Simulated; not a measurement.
Reactions of `NB(Cl)O[SiH3]`.

Program: an electronic-structure code. Geometries: PBE0-D4/def2-TZVP. ΔE: electronic, gas phase. CBS: MP2 limit from def2 TZ/QZ plus the TZ coupled-cluster correction, frozen cores. This one scheme is used for every species. def2 core potentials past Kr. For Ga, Sn outer-core shells are correlated without core-valence functions, which leaves a few kJ/mol of doubt a bond. Scalar relativity is left out up to krypton. One conformer a species, not always the lowest.

Question: Order these by ΔE at CCSD(T)/CBS, lowest first. (Estimate.)
A. `NB(Cl)O[SiH3]` → `N[SiH2]B(O)Cl`
B. `NB(Cl)O[SiH3]` + NH₃ → `NB(N)O[SiH3]` + HCl
C. `NB(Cl)O[SiH3]` + `CF` → `FCB(Cl)O[SiH3]` + NH₃
D. `NB(Cl)O[SiH3]` + H₂S → `NB(S)Cl` + `O[SiH3]`
E. `NB(Cl)O[SiH3]` + HCl → `[SiH3]OB(Cl)Cl` + NH₃
F. `NB(Cl)O[SiH3]` + `[OH][Ga]([OH])[Cl]` → `[OH][Ga]([Cl])[O][SiH3]` + `NB(O)Cl`
G. `NB(Cl)O[SiH3]` + `[OH][Sn][F]` → `[F][Sn][O][SiH3]` + `NB(O)Cl`

Answer: G (-30.4 kJ/mol), F (-16.8 kJ/mol), B (+2.9 kJ/mol), E (+24.5 kJ/mol), D (+58.1 kJ/mol), C (+103.1 kJ/mol), A (+167.4 kJ/mol).

Largest T1 diagnostic: 0.018, for `[OH][Sn][F]`.

Wall times of runs on species here: PBE0-D4/def2-TZVP vibrational analysis (12 runs), 1.5 s to 2.5 min each. They ran on 2 to 4 threads of various AMD EPYC and Arm Neoverse processors (where recorded). Some shared hosts; development build.
